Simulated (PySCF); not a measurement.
C3H3F3, SMILES [C@H]1([C@@H]([C@H]1F)F)F.

Coordinates come from a PBE0-D3(BJ)/def2-SVP optimisation. The structure was generated by enumeration; whether it is a known compound was not checked.

Two levels are set side by side: TDA-PBE/def2-SVPD (PySCF) and TDA-CAM-B3LYP/def2-SVPD (PySCF). Vertical, same geometry. The lowest singlet is HOMO→LUMO 99 % with PBE and HOMO→LUMO 85 % with the other functional; states are paired by order. Differences are taken from unrounded values.

| quantity | TDA-CAM-B3LYP |
|---|---|
| lowest singlet excitation (eV) | 7.41 |
| lowest triplet excitation (TDA) (eV) | 6.94 |

What does TDA-PBE give, and how far is it from TDA-CAM-B3LYP? (Estimate from the structure and the level; the computed values follow.)


```json
[
 {"quantity": "lowest singlet excitation (eV)", "TDA-PBE": "6.40", "TDA-PBE minus TDA-CAM-B3LYP": "-1.01"},
 {"quantity": "lowest triplet excitation (TDA) (eV)", "TDA-PBE": "6.00", "TDA-PBE minus TDA-CAM-B3LYP": "-0.94"}
]
```

Functionals without exact exchange tend to place singlet excitations lower, as here. Differences between two approximate levels are no errors against the true value.

Rough cost on one machine, each run with all the roots and properties that it gave: TDA-CAM-B3LYP against TDA-PBE about 3 times.
